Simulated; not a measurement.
Results of a calculation; reference values are marked as such.
S V, 12 electrons, occupied as [Ne] 3s2.

Code: a radial shooting solver on a logarithmic mesh with Libxc functionals. Model: Dirac Kohn-Sham, PBE, spin-unpolarised, spherical densities, finite nucleus; Fermi nuclear charge, rms radius 3.2611 fm.

Energy parts (hartree):
| part | energy |
|---|---|
| total | -394.82429 |
| kinetic | 396.69454 |
| electron-nucleus | -915.57210 |
| Hartree | 147.97403 |
| exchange-correlation | -23.92075 |

Orbitals (lengths in bohr, moments of r in powers of bohr; r(max) is where P^2 peaks):
| orbital | occ. | eigenvalue (hartree) | r(max) | <r> |
|---|---|---|---|---|
| 1s1/2 | 2 | -90.68906 | 0.06329 | 0.09686 |
| 2s1/2 | 2 | -9.96290 | 0.3875 | 0.4769 |
| 2p1/2 | 2 | -7.97509 | 0.3236 | 0.4380 |
| 2p3/2 | 4 | -7.92814 | 0.3253 | 0.4403 |
| 3s1/2 | 2 | -2.42264 | 1.309 | 1.466 |
| 3p1/2 | 0 | -1.96794 | 1.387 | 1.574 |
| 3p3/2 | 0 | -1.96232 | 1.391 | 1.578 |
| 3d3/2 | 0 | -1.33566 | 1.479 | 1.773 |
| 3d5/2 | 0 | -1.33528 | 1.479 | 1.774 |
| 4s1/2 | 0 | -1.00566 | 3.039 | 3.144 |

The highest occupied level is 3s1/2 at -65.923 eV. The electron density at the nucleus is 2957 e/bohr^3. For comparison, the ionisation energy in NIST's Atomic Spectra Database is 72.595 eV (measured). In exact Kohn-Sham theory the highest level is minus the ionisation energy, but local and semilocal functionals leave it too shallow, through self-interaction and a potential that decays too fast; potentials with the right tail come closer. The density falls to 0.001 e/bohr^3 at r = 2.80 bohr.

Cost: the run behind this took 0.09 s of wall time on one thread (processor not recorded).
